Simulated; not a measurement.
Program: an electronic-structure code.

Input:

```yaml
crystal:
  periodic: [false, false, false]
  atoms:
    - { symbol: Si, position_ang: [-0.114992, -0.290588, 0.664845] }
    - { symbol: H, position_ang: [0.451124, 0.056782, 1.968316] }
    - { symbol: O, position_ang: [1.002598, -0.388207, -0.562176] }
    - { symbol: Si, position_ang: [2.349951, -1.075345, -1.230971] }
    - { symbol: H, position_ang: [1.762343, -1.623213, -2.447369] }
    - { symbol: H, position_ang: [3.533501, -0.136312, -1.568997] }
    - { symbol: H, position_ang: [2.99247, -2.293137, -0.569989] }
    - { symbol: O, position_ang: [-1.357522, 0.801382, 0.164726] }
    - { symbol: Si, position_ang: [-2.177079, 1.129955, -1.302625] }
    - { symbol: H, position_ang: [-3.547005, 0.463312, -1.32527] }
    - { symbol: H, position_ang: [-2.515133, 2.623734, -1.536915] }
    - { symbol: H, position_ang: [-1.324485, 0.611915, -2.471932] }
    - { symbol: O, position_ang: [-0.817261, -1.715635, 0.817981] }
    - { symbol: H, position_ang: [-1.739872, -1.83317, 0.434526] }
basis:
  gaussian: { orbitals: "6-31G*" }
hamiltonian:
  xc: b3lyp
md:
  timestep: 0.25
  n_steps: 25
  ensemble: nvt_langevin
  temperature: 500.0
  initial_velocities: maxwell_boltzmann
  seed: 448690
  friction: 0.005
  masses: [{ species: Si, mass: 0.0 }]
```

Launched with:

```bash
$ dft run input.yaml --threads 2 --pin off --max-ram 3072MiB --backend cpu --events-out ev --progress --plain --runs-dir out
```

Problem. What happens when this is run?

Solution. The program refused the input.

```
Error: invalid value for `md.masses[].mass`: must be finite and > 0; got 0 u
```

Cost: the B3LYP/6-31G* dynamics run behind this (14 atoms in its input) lasted 0.03 s of wall time on 2 threads of Arm Neoverse V1. The host was shared, so the time is rough. The program was a development build.
